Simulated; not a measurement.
He, configuration [He].

All-electron calculation, non-relativistic Kohn-Sham, PBE, spin-polarised, spherical densities, point nucleus. Program: a radial shooting solver on a logarithmic mesh with Libxc functionals.

Energy parts (hartree):
| part | energy |
|---|---|
| total | -2.89293 |
| kinetic | 2.85595 |
| electron-nucleus | -6.72946 |
| Hartree | 2.02674 |
| exchange-correlation | -1.04616 |

Orbitals (lengths in bohr, moments of r in powers of bohr; <r^-3> diverges for s and p1/2):
1s: occ. 2; eigenvalue (hartree) -0.57929

The highest occupied level is 1s at -15.763 eV. The density falls to 0.001 e/bohr^3 at r = 2.56 bohr.

Timing: the run behind this took 0.04 s of wall time on one thread (processor not recorded).
